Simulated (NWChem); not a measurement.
```tsv
	SMILES	formula	geometry optimised at
A	C[O][Ge][I]	CH3GeIO, singlet	PBE0/def2-SVP
B	C[O][Ge][F]	CH3FGeO, singlet	PBE0/def2-SVP
C	c1nnco1	C2H2N2O	PBE0/def2-SVP
D	[Cl][Ge][O]C	CH3ClGeO, singlet	PBE0/def2-SVP
```

Rank by vertical ionisation energy (ΔSCF), lowest first, as NWChem gives it at PBE/def2-SVP; def2 core potentials past Kr. Flexible species stand in one conformer each, which need not be the lowest.

A (9.16 eV), D (9.85 eV), B (10.07 eV), C (10.34 eV)
